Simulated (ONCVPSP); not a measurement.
# Building the ONCV potential for terbium (PBEsol, scalar-relativistic).

ONCVPSP 4.0.1 input, shortened (lines: element, Z, core and valence counts, functional; n l f; lmax; l rc ep ncon nbas qcut; lloc lpopt rc5 dvloc0; l nproj debl; icmod fcfact rcfact), PBEsol, scalar-relativistic:

```
  Tb 65.00   11    3  -116133      upf
    1    0    2.00
    2    0    2.00
    2    1    6.00
    3    0    2.00
    3    1    6.00
    3    2   10.00
    4    0    2.00
    4    1    6.00
    4    2   10.00
    5    0    2.00
    5    1    6.00
    4    3    9.00
    5    2    0.50
    6    0    1.50
    3
    0    2.65    0.00    3    7    3.00
    1    2.85    0.37    3    6    2.50
    2    3.40    0.00    4    9    4.60
    3    0.85    0.00    4    9   17.10
    4    5    0.70    3.00
    0    2    3.60
    1    2    2.10
    2    3    1.10
    3    2    3.30
    2    0.75    0.80
```

All-electron outer shells of the reference configuration (PBEsol, scalar-relativistic, ld1.x):

```csv
shell,level (eV),outermost node (bohr),outermost maximum (bohr)
5p,-24.37,0.69,1.35
6s,-3.57,1.61,3.54
4f,-2.59,–,0.56
5d,-1.08,0.78,2.17
```

Question: Does this generation succeed?

Answer: No. ONCVPSP 4.0.1 stopped with "sratom123: lschfb convergence ERROR n,l,iter= 4 3 4": the all-electron bound-state solver failed for one shell.

Timing: the ONCVPSP run behind this lasted 0.05 s of wall time on one thread (processor not recorded).
